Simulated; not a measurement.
## One elementary step

Start structure (SnHCl$_{3}$, singlet), relaxed at PBE0-D4/def2-TZVP:

```xyz
5
angstrom
Sn 0.6593 1.2908 0.2578
Cl 1.4713 -0.6196 -0.9961
H -0.8515 -0.8145 -1.0172
Cl -1.8648 -0.1002 -0.6229
Cl 0.5856 0.2436 2.3784
```

The step: SnCl₂ + HCl → SnCl₂ + HCl; bonds formed: Sn1–Cl4, Cl2–H3; bonds broken: Sn1–Cl2, H3–Cl4. Computed with an electronic-structure code (basis: def2-TZVPP and def2-QZVPP); correlated methods freeze the cores. Filled d shells of the heavier atoms are correlated. Core potentials replace the inner electrons of the atoms past krypton. The def2 sets are not built for correlating such inner shells, so the correlated values are less sure here. Extrapolation: Hartree–Fock as exp(−7.88 √X), correlation as X^−2.97. Energies below are by CCSD(T) at an estimated basis limit (MP2 extrapolated from triple and quadruple zeta, plus CCSD(T) − MP2 in triple zeta).

Task: What are the electronic barrier and the energy of the step, from the start structure to the end structure? (Judge from chemistry; the value comes from the calculation.)

Result: Computed: Barrier 23.0 kJ/mol; step energy 0.0 kJ/mol (both ends alike: a degenerate step); reverse barrier, their difference, 23.0 kJ/mol. Barrier and step energy count from the start structure, the reverse barrier from the end structure.

The saddle point: One imaginary mode of 305i cm⁻¹.
```tsv
pair	start (Å)	saddle (Å)	end (Å)
Sn1–Cl4	3.01	2.63	2.42
Cl2–H3	2.33	1.56	1.30
Sn1–Cl2	2.43	2.63	3.01
H3–Cl4	1.30	1.56	2.33
```

Zero-point energy (harmonic, PBE0-D4): ZPE is 27.0 kJ/mol at the start and 20.9 kJ/mol at the saddle, so the barrier goes from 23.0 to 16.8 kJ/mol.

No T1 diagnostic of these runs exceeds 0.013.

For scale, one of the runs: CCSD(T)/def2-TZVPP, 190 basis functions, launched by `dft run in.yaml --threads 4 --pin off --events-out ev --progress --plain --max-ram 9574MiB`. Time: 72 s of wall clock on 4 CPU threads of an Arm Neoverse V1; the host was shared. Peak host memory: 2.1 GiB.
